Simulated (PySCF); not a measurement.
Electron correlation in Ds¹⁰⁸⁺ (darmstadtium, charge +108)

1s2, closed-shell 1S. Computed with PySCF 2.14 in an uncontracted even-tempered set (15 s from 480 bohr⁻², ratio 2.2; 7 p from 720 bohr⁻², ratio 2.4; 4 d from 2200 bohr⁻², ratio 2.4; 3 f from 3200 bohr⁻², ratio 2.4; 3 g from 4900 bohr⁻², ratio 2.4), with no relativity, point nucleus. Frozen: nothing; 2 electrons correlated; the 11 highest virtual orbitals of each spin left out.

With two correlated electrons CCSD is exact within the correlated space (frozen core and kept virtual orbitals).

```json
{"level": "CCSD", "correlation energy (mhartree)": "-45.87"}
```

Diagnostics: T1 = 1.8e-07, D1 = 0.0000, largest double amplitude 0.000.

A non-relativistic calculation at this Z misses sizeable relativistic shifts.

Cost of the coupled-cluster step: roughly 2.9 core-seconds, for 2 correlated electrons.

At this charge a non-relativistic calculation is a model, useful for the Z dependence of the correlation energy.
